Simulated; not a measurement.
Ionisation ladder of francium, from Fr44+ to Fr65+. Each ion is in the ground configuration listed by NIST, and IE = E(next ion) - E(this ion). Calculated with a radial shooting solver on a logarithmic mesh with Libxc functionals: scalar-relativistic Kohn-Sham, PBE, spin-unpolarised, spherical densities, point nucleus.

| species | configuration | E (hartree) | IE, Delta-SCF (eV) | -e(HOMO) (eV) | HOMO | <r> HOMO (bohr) | IE, NIST (eV) | kind | error (eV) |
|---|---|---|---|---|---|---|---|---|---|
| Fr44+ | [Kr] 4d7 | -22998.8159 | 2337.7 | 2305.6 | 4d | 0.340 | 2317 | theory | +20.7 |
| Fr45+ | [Kr] 4d6 | -22912.9076 | 2405.4 | 2373.0 | 4d | 0.338 | 2384 | theory | +21.4 |
| Fr46+ | [Kr] 4d5 | -22824.5125 | 2473.6 | 2440.9 | 4d | 0.336 | 2450 | theory | +23.6 |
| Fr47+ | [Kr] 4d4 | -22733.6100 | 2542.4 | 2509.5 | 4d | 0.334 | 2564 | theory | -21.6 |
| Fr48+ | [Kr] 4d3 | -22640.1800 | 2611.7 | 2578.5 | 4d | 0.332 | 2631 | theory | -19.3 |
| Fr49+ | [Kr] 4d2 | -22544.2026 | 2681.5 | 2648.1 | 4d | 0.330 | 2706 | theory | -24.5 |
| Fr50+ | [Kr] 4d1 | -22445.6586 | 2751.9 | 2718.2 | 4d | 0.328 | 2774 | theory | -22.1 |
| Fr51+ | [Kr] | -22344.5297 | 3115.3 | 3082.5 | 4p | 0.329 | 3049 | theory | +66.3 |
| Fr52+ | [Ar] 3d10 4s2 4p5 | -22230.0436 | 3185.5 | 3152.6 | 4p | 0.328 | 3115 | theory | +70.5 |
| Fr53+ | [Ar] 3d10 4s2 4p4 | -22112.9769 | 3256.0 | 3222.9 | 4p | 0.326 | 3190 | theory | +66.0 |
| Fr54+ | [Ar] 3d10 4s2 4p3 | -21993.3213 | 3326.6 | 3293.4 | 4p | 0.325 | 3257 | theory | +69.6 |
| Fr55+ | [Ar] 3d10 4s2 4p2 | -21871.0707 | 3397.3 | 3364.1 | 4p | 0.323 | 3556 | theory | -158.7 |
| Fr56+ | [Ar] 3d10 4s2 4p1 | -21746.2209 | 3468.1 | 3434.8 | 4p | 0.322 | 3635 | theory | -166.9 |
| Fr57+ | [Ar] 3d10 4s2 | -21618.7688 | 3851.1 | 3816.2 | 4s | 0.310 | 3828 | theory | +23.1 |
| Fr58+ | [Ar] 3d10 4s1 | -21477.2439 | 3925.3 | 3889.9 | 4s | 0.309 | 3907 | semi-emp. | +18.3 |
| Fr59+ | [Ar] 3d10 | -21332.9908 | 6429.1 | 6353.0 | 3d | 0.143 | 6365 | theory | +64.1 |
| Fr60+ | [Ar] 3d9 | -21096.7239 | 6590.2 | 6513.4 | 3d | 0.142 | 6516 | theory | +74.2 |
| Fr61+ | [Ar] 3d8 | -20854.5380 | 6752.7 | 6675.2 | 3d | 0.142 | 6678 | theory | +74.7 |
| Fr62+ | [Ar] 3d7 | -20606.3791 | 6916.7 | 6838.5 | 3d | 0.141 | 6849 | theory | +67.7 |
| Fr63+ | [Ar] 3d6 | -20352.1940 | 7082.1 | 7003.2 | 3d | 0.140 | 7013 | theory | +69.1 |
| Fr64+ | [Ar] 3d5 | -20091.9305 | 7248.9 | 7169.3 | 3d | 0.139 | 7172 | theory | +76.9 |
| Fr65+ | [Ar] 3d4 | -19825.5372 | 7417.1 | 7336.8 | 3d | 0.138 | 7500 | theory | -82.9 |

Reference values: NIST Atomic Spectra Database (exp. = measured, semi-emp. = semi-empirical, theory = theoretical value adopted there). The ionisation energy per charge of the ion left behind rises most, in proportion, at Fr59+ ([Ar] 3d10), from 66.531 to 107.15 eV. Spin polarisation and multiplet splitting are left out, so open shells lie too high by an amount that depends on their filling. Spin-orbit splitting is averaged out at the scalar-relativistic level.

Beside tabulated values, note that spin-unpolarised runs miss the spin-polarisation part of the exchange energy of open shells, and scalar-relativistic runs lack spin-orbit coupling.

Run times: 23 timed runs behind this needed 0.08 to 0.12 s of wall time each (median 0.11 s), on one thread (processor not recorded).
